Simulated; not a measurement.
Reactions of BFH7NSi2, SMILES `B[SiH2]N[SiH2]F`.

Program: an electronic-structure code. Geometries: PBE0-D4/def2-TZVP. ΔE: electronic, gas phase. CBS: MP2 limit from def2 TZ/QZ plus the TZ coupled-cluster correction, frozen cores. This one scheme is used for every species. Functionals use def2-TZVPP. For Br, Ge outer-core shells are correlated without core-valence functions, which leaves a few kJ/mol of doubt a bond. Scalar relativity is left out up to krypton. One conformer a species, not always the lowest.

| reaction | CCSD(T)/CBS(def2) (eV) |
| --- | --- |
| `B[SiH2]N[SiH2]F` → `B[SiH2]N` + `F[SiH]` | 2.91 |
| `B[SiH2]N[SiH2]F` + `BO` → `BO[SiH2]B` + `N[SiH2]F` | -0.35 |
| `B[SiH2]N[SiH2]F` + `[BH2][GeH2][OH]` → `[BH2][GeH2][O][SiH2]F` + `B[SiH2]N` | -0.54 |
| `B[SiH2]N[SiH2]F` + BH₃ → `B[SiH2]B` + `N[SiH2]F` | 0.56 |
| `B[SiH2]N[SiH2]F` + `CCN[SiH2]Cl` → `BN(CC)[SiH2]Cl` + `F[SiH2]N[SiH3]` | -1.75 |
| `B[SiH2]N[SiH2]F` + `[SiH3]SCS` → `BSCS` + `F[SiH2]N[SiH2][SiH3]` | -0.78 |
| `B[SiH2]N[SiH2]F` + `[SiH3]CCBr` → `B[SiH2]CBr` + `F[SiH2]NC[SiH3]` | ? |
| `B[SiH2]N[SiH2]F` + `B[CH2][AlH][CH3]` → `B[SiH2][CH2][AlH][CH3]` + `BN[SiH2]F` | -0.55 |
| `B[SiH2]N[SiH2]F` + HCl → `F[SiH2]N[SiH2]Cl` + BH₃ | ? |
| `B[SiH2]N[SiH2]F` + `[AlH2][SiH2][SiH3]` → `B[SiH2][SiH2][SiH3]` + `F[SiH2][NH][AlH2]` | ? |

**Question.** Fill in the missing values. (Estimate.)

**Answer.** The calculation gave: `B[SiH2]N[SiH2]F` + `[SiH3]CCBr` → `B[SiH2]CBr` + `F[SiH2]NC[SiH3]`: +1.16 eV; `B[SiH2]N[SiH2]F` + HCl → `F[SiH2]N[SiH2]Cl` + BH₃: -1.38 eV; `B[SiH2]N[SiH2]F` + `[AlH2][SiH2][SiH3]` → `B[SiH2][SiH2][SiH3]` + `F[SiH2][NH][AlH2]`: -0.69 eV.

Largest T1 diagnostic: 0.015, for `B[SiH2]B`.

Wall times of runs on species here (2 to 15 atoms): PBE0-D4/def2-TZVPP single point (27 runs), 0.2 to 6.5 s each on 2 to 4 threads, plus one NVIDIA H100 GPU for one of the runs; PBE0-D4/def2-TZVP vibrational analysis (21 runs), 1.5 s to 3.5 min each on 2 to 4 threads, plus one NVIDIA H100 GPU for one of the runs. They ran on various AMD EPYC, Arm Neoverse and Intel Xeon processors (where recorded). Some hosts and some GPUs were shared, and the program was a development build.
